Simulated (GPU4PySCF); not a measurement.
Cr(Bz)2 (C₁₂H₁₂Cr), SMILES [Cr].c1ccccc1.c1ccccc1 (of its parts, which are bonded in the computed structure), neutral, multiplicity 1. Atoms are numbered in the order given.

```xyz
25

Cr    -0.0026    -0.0011    -0.0033
C     -0.5602    -1.0590     1.7703
C     -0.2584    -1.9879     0.7470
C      0.9732    -1.9037     0.0561
C      1.9029    -0.8906     0.3884
C      1.6010     0.0383     1.4117
C      0.3694    -0.0458     2.1026
H     -1.5255    -1.0916     2.2641
H     -0.9923    -2.7321     0.4569
H      1.1824    -2.5836    -0.7629
H      2.8241    -0.7942    -0.1760
H      2.2910     0.8460     1.6311
H      0.1163     0.6974     2.8510
C      0.5551     1.0568    -1.7768
C     -0.3742     0.0434    -2.1093
C     -1.6058    -0.0414    -1.4186
C     -1.9083     0.8875    -0.3954
C     -0.9792     1.9011    -0.0630
C      0.2526     1.9856    -0.7536
H      1.5204     1.0900    -2.2705
H     -0.1205    -0.7000    -2.8574
H     -2.2954    -0.8494    -1.6380
H     -2.8296     0.7910     0.1689
H     -1.1889     2.5807     0.7560
H      0.9860     2.7303    -0.4635
```

The structure is a stationary point at r2SCAN-D4/def2-TZVP. The spin state was assumed, not searched. The isomer is the one that the SMILES or the coordinates give; other isomers of the formula were not compared.

Two levels are set side by side: PBE-D3(BJ)/def2-TZVP (GPU4PySCF) and r2SCAN-D4/def2-TZVP (GPU4PySCF). Each level has its own optimised geometry; the coordinates shown are those of the second. Frequencies come from the Hessian of GPU4PySCF at each geometry. Differences are taken from unrounded values.

| quantity | r2SCAN-D4 |
|---|---|
| mean bond length (Å) | 1.546 |
| bond Cr1–C2 (Å) | 2.139 |
| bond Cr1–C3 (Å) | 2.139 |
| bond Cr1–C4 (Å) | 2.139 |
| bond Cr1–C5 (Å) | 2.139 |
| bond Cr1–C6 (Å) | 2.139 |
| bond Cr1–C7 (Å) | 2.139 |
| bond Cr1–C14 (Å) | 2.139 |
| bond Cr1–C15 (Å) | 2.139 |
| bond Cr1–C16 (Å) | 2.139 |
| bond Cr1–C17 (Å) | 2.139 |
| bond Cr1–C18 (Å) | 2.139 |
| bond Cr1–C19 (Å) | 2.139 |
| bond C2–C3 (Å) | 1.415 |
| bond C2–C7 (Å) | 1.415 |
| bond C3–C4 (Å) | 1.415 |
| bond C4–C5 (Å) | 1.415 |
| highest harmonic wavenumber (cm⁻¹) | 3175 |
| mean harmonic wavenumber (cm⁻¹) | 1291 |
| zero-point energy (kcal/mol) | 127.37 |

Problem. What does PBE-D3(BJ) give, and how far is it from r2SCAN-D4? (Estimate from the structure and the level; the computed values follow.)

Solution. 
| quantity | PBE-D3(BJ) | PBE-D3(BJ) minus r2SCAN-D4 |
|---|---|---|
| mean bond length (Å) | 1.550 | 0.004 |
| bond Cr1–C2 (Å) | 2.139 | -0.001 |
| bond Cr1–C3 (Å) | 2.139 | -0.001 |
| bond Cr1–C4 (Å) | 2.139 | -0.001 |
| bond Cr1–C5 (Å) | 2.139 | 0.000 |
| bond Cr1–C6 (Å) | 2.139 | 0.000 |
| bond Cr1–C7 (Å) | 2.139 | 0.000 |
| bond Cr1–C14 (Å) | 2.139 | 0.000 |
| bond Cr1–C15 (Å) | 2.139 | 0.000 |
| bond Cr1–C16 (Å) | 2.139 | 0.000 |
| bond Cr1–C17 (Å) | 2.139 | 0.000 |
| bond Cr1–C18 (Å) | 2.139 | 0.000 |
| bond Cr1–C19 (Å) | 2.139 | 0.000 |
| bond C2–C3 (Å) | 1.421 | 0.006 |
| bond C2–C7 (Å) | 1.421 | 0.006 |
| bond C3–C4 (Å) | 1.421 | 0.006 |
| bond C4–C5 (Å) | 1.421 | 0.006 |
| highest harmonic wavenumber (cm⁻¹) | 3105 | -70 |
| mean harmonic wavenumber (cm⁻¹) | 1260 | -32 |
| zero-point energy (kcal/mol) | 124.26 | -3.11 |
